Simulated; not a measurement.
Br, configuration [Ar] 3d10 4s2 4p5 (the NIST ground configuration). Calculated with a radial shooting solver on a logarithmic mesh with Libxc functionals: scalar-relativistic Kohn-Sham, PW91, spin-polarised, spherical densities, point nucleus; open shells are filled with parallel spins first.

Local quantities along the radius. ELF = 1/(1 + alpha^2) is the electron localisation function; alpha = (tau - tau_W)/tau_unif compares the Pauli kinetic energy density with that of the uniform gas (summed over spins). tau is taken from the large components.

| r (bohr) | ELF | alpha |
|---|---|---|
| 0.003688 | 1.000 | 0.02157 |
| 0.004841 | 0.999 | 0.02376 |
| 0.006354 | 0.999 | 0.02726 |
| 0.00834 | 0.999 | 0.03292 |
| 0.01095 | 0.998 | 0.04238 |
| 0.01437 | 0.997 | 0.05922 |
| 0.01871 | 0.992 | 0.09040 |
| 0.02456 | 0.976 | 0.1581 |
| 0.03224 | 0.909 | 0.3163 |
| 0.04231 | 0.677 | 0.6900 |
| 0.05554 | 0.364 | 1.322 |
| 0.0729 | 0.314 | 1.479 |
| 0.09569 | 0.543 | 0.9168 |
| 0.1246 | 0.758 | 0.5653 |
| 0.1635 | 0.762 | 0.5587 |
| 0.2147 | 0.460 | 1.083 |
| 0.2818 | 0.251 | 1.729 |
| 0.3698 | 0.536 | 0.9307 |
| 0.4855 | 0.765 | 0.5536 |
| 0.6321 | 0.734 | 0.6022 |
| 0.8297 | 0.428 | 1.156 |
| 1.089 | 0.194 | 2.041 |
| 1.429 | 0.512 | 0.9765 |
| 1.876 | 0.804 | 0.4933 |
| 2.463 | 0.762 | 0.5587 |
| 3.207 | 0.523 | 0.9551 |
| 4.209 | 0.176 | 2.167 |
| 5.525 | 0.025 | 6.280 |
| 7.252 | 0.001 | 29.21 |

On this mesh the ELF has minima near r = 0.064, 0.28, 1.1 bohr, which separate the shells, and maxima near 0.0016 (1.00), 0.14 (0.79), 0.56 (0.78), 2.1 (0.81).

The calculation behind this took 0.19 s (wall time) on one thread of AMD EPYC 7R43. The host was shared with other jobs, which can slow a run.
